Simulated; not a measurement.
Kinetic energies: the exact non-interacting value of the Kohn-Sham orbitals and orbital-free approximations, as 100 (|E| - |E exact|)/|E exact|, negative where the magnitude is too small. Species: He [He]; Eu [Xe] 4f7 6s2; Pa18+ [Xe] 4f14 5d5; Pb3+ [Xe] 4f14 5d10 6s1. Method: non-relativistic Kohn-Sham, exchange-only PBE, spin-polarised, spherical densities, point nucleus; computed with a radial shooting solver on a logarithmic mesh with Libxc functionals. Every spin shell is full or empty, so the densities are truly spherical. Functionals are evaluated on that one density, not self-consistently.

functional	He	Eu	Pa18+	Pb3+
exact (hartree)	2.85204	10422.9	24900.8	19521.0
Thomas-Fermi	-11.52	-5.02	-4.43	-4.58
TF + vW	+88.48	+33.48	+29.66	+30.54
TF + vW/9	-0.41	-0.74	-0.64	-0.67
LC94	-0.71	-0.01	+0.04	+0.03
APBEK	-0.76	+0.03	+0.06	+0.05
revAPBEK	+0.12	+0.19	+0.19	+0.19
Thakkar	-0.38	-0.73	-0.79	-0.78
Pearson	-5.18	-0.93	-0.79	-0.83
LKT	+58.50	+17.47	+15.29	+15.77
PG1	+50.79	+13.66	+11.91	+12.29
DePristo-Kress	-0.74	-0.20	-0.18	-0.19
Ernzerhof	+2.74	-0.50	-0.44	-0.47

Cost: 4 timed runs behind this needed 0.06 to 0.26 s of wall time each, on one thread (processor not recorded).
